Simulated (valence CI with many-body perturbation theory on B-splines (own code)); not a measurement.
The numbers below are computed, except where a source is named.
# Cf⁹²⁺: what the settings do

Level of theory: valence CI with perturbative core correlation (CI+MBPT): four valence electrons over a frozen Dirac-Fock core [He], a basis of 6 s, 6 p, 5 d, 3 f, 1 g functions for each j, with the one-electron correlation potential Σ1, the two-electron term Σ2, the three-electron term Σ3, Breit, model QED; selected CI, second order for the rest, scaled by the run's own slope (own B-spline code, finite nucleus).

The last digits are not significant, and no measured levels were compared; by estimate large intervals hold to a few tenths of a per cent, small ones and those within an open d or f shell to about a per cent.

The reference run has the lowest level (2s^2 2p1/2^2) J=0 and an ionisation energy of 36468.5 eV. Its largest variational space holds 7289 state functions.

Levels are named by their leading jj configuration (3d3/2^4 stands for four electrons in 3d with j = 3/2), which in mixed levels can hold well under half, so a name can repeat and another be missing. Letters in brackets count levels of one name in rising energy.

Changed runs:
A. selection threshold (hartree) 2e-08 → 1e-06
B. scale of Σ1 1 → 0; orbitals per symmetry with explicit Σ2 and valence Breit (the others get mean screening factors) 5 → 1
C. averaging of valence orbitals over low configurations on → off
D. start configuration 2s2 2p2 → 2s2 3p2 (bad on purpose)

Excitation energies of the reference run in eV, and shifts in cm⁻¹:

| Level | Reference | A | B | C |
| --- | --- | --- | --- | --- |
| (2s^2 2p1/2 2p3/2) J=1 | 5479 | -0.5 | -9636 | -44 |
| (2s^2 2p1/2 2p3/2) J=2 | 5494 | -0.2 | -10370 | -71 |
| (2s 2p1/2^2 2p3/2) J=2 | 5972 | -0.2 | -2803 | +158 |
| (2s 2p1/2^2 2p3/2) J=1 | 6104 | -0.2 | -682 | +163 |
| (2s^2 2p3/2^2) J=2 | 11038 | -0.3 | -16386 | -74 |
| (2s^2 2p3/2^2) J=0 | 11135 | -0.2 | -13511 | -7.7 |
| (2s 2p1/2 2p3/2^2) J=2 [a] | 11419 | -0.4 | -11191 | +97 |
| (2s 2p1/2 2p3/2^2) J=3 | 11464 | -0.7 | -13256 | +73 |
| (2s 2p1/2 2p3/2^2) J=0 | 11577 | -0.2 | -6465 | +142 |
| (2s 2p1/2 2p3/2^2) J=1 [a] | 11610 | -0.2 | -10000 | +116 |
| (2s 2p1/2 2p3/2^2) J=2 [b] | 11613 | -0.4 | -10495 | +78 |
| (2s 2p1/2 2p3/2^2) J=1 [b] | 11620 | -0.3 | -8125 | +154 |
| Ionisation energy (eV) | 36468.5 | 0 | -2.0 | -0.0081 |

Run D: It gave no result: the start configuration must fill the lowest shells above the core. The program said: "3p is not the lowest shell of its kind above the core".

Time and hardware: 4 of the runs behind this took 4.7 to 6.5 s of wall time each, on one thread of Arm Neoverse V1. The hosts were shared with other jobs.
